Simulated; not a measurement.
Consider the cleavage of the B–Si bond: `C[SiH2]B(O)O` + `[CH3][Al]([CH3])[OH]` → `[CH3][Al]([CH3])[O]B(O)O` + `C[SiH3]`.

Program: an electronic-structure code. Geometries: PBE0-D4/def2-TZVP. ΔE: electronic, gas phase. CBS: MP2 limit from def2 TZ/QZ plus the TZ coupled-cluster correction, frozen cores. This one scheme is used for every species. Functionals use def2-TZVPP. One conformer a species, not always the lowest.

Problem. Is it downhill or uphill in electronic energy at CCSD(T)/CBS, and by how much? (Estimate.)

Solution. The calculation gave: Downhill: ΔE = -38.9 kcal/mol.

Problem. What do these levels give: r2SCAN-D4, ωB97X-V, ωB97M-V, B2PLYP, PBE0, HF/def2-TZVPP, MP2/def2-TZVPP, SCS-MP2/def2-TZVPP, CCSD/def2-TZVPP, CCSD(T)/def2-TZVPP, HF/def2-QZVPP, CCSD/CBS(def2)? (An estimate is asked.)

Solution. The program gave: r2SCAN-D4 -38.6, ωB97X-V -38.8, ωB97M-V -39.7, B2PLYP -40.0, PBE0 -37.2, HF/def2-TZVPP -47.5, MP2/def2-TZVPP -40.0, SCS-MP2/def2-TZVPP -40.8, CCSD/def2-TZVPP -40.7, CCSD(T)/def2-TZVPP -39.5, HF/def2-QZVPP -47.6, CCSD/CBS(def2) -40.0 kcal/mol.

Largest T1 diagnostic among the species: 0.013.

In def2-TZVPP, CCSD(T) changes the Hartree–Fock value by +8.0 kcal/mol (the triples alone add +1.2 kcal/mol) and MP2 changes it by +7.5 kcal/mol. From PBE to PBE0 (25 % exact exchange), in def2-TZVPP and without D4, ΔE moves by −3.0 kcal/mol.

Wall times of runs on species here (8 to 15 atoms): PBE0-D4/def2-TZVPP single point (4 runs), 0.7 to 6.5 s each on 2 to 4 threads, plus one NVIDIA H100 GPU for one of the runs; PBE0-D4/def2-TZVP vibrational analysis (2 runs), 18 s to 4.7 min each on 2 to 4 threads. They ran on various AMD EPYC and Arm Neoverse processors (where recorded). Some hosts and some GPUs were shared, and the program was a development build.
